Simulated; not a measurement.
All-electron atom: Tm in [Xe] 4f13 6s2.

Calculated with a radial shooting solver on a logarithmic mesh with Libxc functionals: Dirac Kohn-Sham, PBEsol, spin-unpolarised, spherical densities, point nucleus; open shells are shared between the two j in proportion to 2j + 1; speed of light set to 13703.6 atomic units (100 times the physical value, a model run).

Energy parts (eV):
| part | energy |
|---|---|
| total | -352121.69 |
| kinetic | 352016.01 |
| electron-nucleus | -838220.30 |
| Hartree | 141401.04 |
| exchange-correlation | -7318.44 |

Orbitals (lengths in bohr, moments of r in powers of bohr; r(max) is where P^2 peaks; r(90%) holds 90 % of the orbital's charge):
| orbital | occ. | eigenvalue (eV) | <r> | r(90%) | <r^4> | r(max) | small-component weight |
|---|---|---|---|---|---|---|---|
| 1s1/2 | 2 | -55059.44 | 0.02197 | 0.0391 | 1.050e-06 | 0.01457 | 6.24e-06 |
| 2s1/2 | 2 | -8902.796 | 0.09316 | 0.143 | 0.0001740 | 0.07961 | 1.36e-06 |
| 2p1/2 | 2 | -8504.715 | 0.07889 | 0.127 | 0.0001102 | 0.06187 | 1.37e-06 |
| 2p3/2 | 4 | -8504.632 | 0.07889 | 0.127 | 0.0001102 | 0.06187 | 1.37e-06 |
| 3s1/2 | 2 | -1983.819 | 0.2384 | 0.348 | 0.006260 | 0.2201 | 4.41e-07 |
| 3p1/2 | 2 | -1802.670 | 0.2282 | 0.340 | 0.005650 | 0.2078 | 4.36e-07 |
| 3p3/2 | 4 | -1802.652 | 0.2282 | 0.340 | 0.005651 | 0.2078 | 4.36e-07 |
| 3d3/2 | 4 | -1464.818 | 0.2012 | 0.312 | 0.003946 | 0.1648 | 4.26e-07 |
| 3d5/2 | 6 | -1464.814 | 0.2012 | 0.312 | 0.003946 | 0.1648 | 4.26e-07 |
| 4s1/2 | 2 | -377.8695 | 0.5364 | 0.770 | 0.1534 | 0.4990 | 1.39e-07 |
| 4p1/2 | 2 | -304.7139 | 0.5470 | 0.795 | 0.1735 | 0.5019 | 1.31e-07 |
| 4p3/2 | 4 | -304.7101 | 0.5470 | 0.795 | 0.1735 | 0.5019 | 1.31e-07 |
| 4d3/2 | 4 | -172.8172 | 0.5741 | 0.863 | 0.2393 | 0.5032 | 1.13e-07 |
| 4d5/2 | 6 | -172.8163 | 0.5741 | 0.863 | 0.2394 | 0.5032 | 1.13e-07 |
| 4f5/2 | 5.57143 | -7.5193 | 0.7650 | 1.33 | 2.110 | 0.4874 | 7.03e-08 |
| 4f7/2 | 7.42857 | -7.5191 | 0.7650 | 1.33 | 2.110 | 0.4874 | 7.03e-08 |
| 5s1/2 | 2 | -44.8080 | 1.341 | 1.94 | 6.214 | 1.186 | 2.65e-08 |
| 5p1/2 | 2 | -25.7598 | 1.528 | 2.26 | 11.40 | 1.302 | 2.03e-08 |
| 5p3/2 | 4 | -25.7593 | 1.528 | 2.26 | 11.40 | 1.302 | 2.03e-08 |
| 6s1/2 | 2 | -3.5863 | 4.271 | 6.32 | 683.7 | 3.634 | 2.39e-09 |

The highest occupied level is 6s1/2 at -3.586 eV. The density falls to 0.001 e/bohr^3 at r = 5.24 bohr.

Cost: the run behind this needed 0.24 s (wall time) on one thread (processor not recorded).
